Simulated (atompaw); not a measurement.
# Os (Z = 76) PAW (atompaw): all-electron and pseudo phase curves

```
Element                 : osmium
Generator               : atompaw 4.2.0.5
Type                    : PAW
Functional              : PBE
Relativity              : scalar-relativistic
Frozen core             : [Kr] 4d10
Valence charge          : 30
Reference configuration : 4f14 5s2 5p6 5d6 6s1.5 6p0 (charge +0.5)
Partial waves           : 5s (bound): rc 1.30 bohr; 6s (bound): rc 2.25 bohr; 5p (bound): rc 1.75 bohr; 6p (bound, empty): rc 2.25 bohr; 5d (bound): rc 2.25 bohr; 5d channel at 0.35 Ry: rc 2.25 bohr; 4f (bound): rc 0.70 bohr; 4f channel at -3.2 Ry: rc 0.70 bohr
Local potential         : ultrasoft scheme with l = 4 at 0 Ry, radius 1.70 bohr
Core correction         : smooth core density matched at 1.70 bohr
Augmentation charge     : besselshape compensation charge, radius 2.10 bohr; PAW radius 2.25 bohr; waves and projectors: custom rrkj gramschmidtortho
```

The phase is arctan(r·u′/u) with u = r·R(r), unwrapped; energies in Ry, scanned from -9 to 5 Ry. A pole is an energy at which the radial function vanishes at the test radius. The pseudo phase is shifted by a multiple of π to meet the all-electron one at the reference energy, and phase errors are pseudo minus all-electron; the curves can meet again beyond the range given. Levels narrower than the energy grid can be missing from the lists of poles.

Problem. For each channel, where are the poles, and over which energies does the pseudopotential scatter like the atom?

Solution.

```
channel  radius (bohr)  reference energy (Ry)  poles, all-electron  poles, pseudo  unbroken range about the reference energy with phases within 0.05 rad  phase error 1 Ry above the reference energy (rad)
      s           2.26                  -0.70          -6.96, 3.48    -6.96, 2.52                                                              below 2.0                                             -0.021
      p           2.26                  -0.30                -3.83    -3.83, 2.90                                                              below 0.6                                             -0.057
      d           2.26                  -0.74                 0.18    -0.30, 0.18                                                             below -0.3                                             -3.142
      f           2.26                  -4.10          -4.10, 4.62    -4.10, 3.90                                                              below 1.3                                             +0.000
```

Note: ghost state, extra bound levels that the all-electron valence spectrum of the same l lacks: d at -3.8 eV. A true bound ghost makes a file unfit for plane-wave use.

Phases in the s channel:

```csv
E (Ry),all-electron,pseudo
-9.00,1.399,1.397
-8.52,1.390,1.388
-8.04,1.377,1.375
-7.56,1.349,1.347
-7.08,0.365,0.351
-6.60,-1.722,-1.724
-6.12,-1.754,-1.757
-5.64,-1.773,-1.776
-5.16,-1.790,-1.793
-4.68,-1.808,-1.812
-4.20,-1.830,-1.833
-3.72,-1.856,-1.860
-3.24,-1.889,-1.893
-2.76,-1.934,-1.938
-2.28,-1.998,-2.003
-1.80,-2.099,-2.103
-1.32,-2.275,-2.278
-0.84,-2.629,-2.629
-0.36,-3.296,-3.300
0.12,-3.938,-3.956
0.60,-4.270,-4.295
1.08,-4.438,-4.469
1.56,-4.535,-4.574
2.04,-4.600,-4.649
2.52,-4.646,-4.713
3.00,-4.682,-4.777
3.48,-4.712,-4.859
3.96,-4.738,-5.008
4.44,-4.762,-5.510
4.92,-4.786,-7.071
```

The atompaw run behind this took 18 s on one thread (processor not recorded).
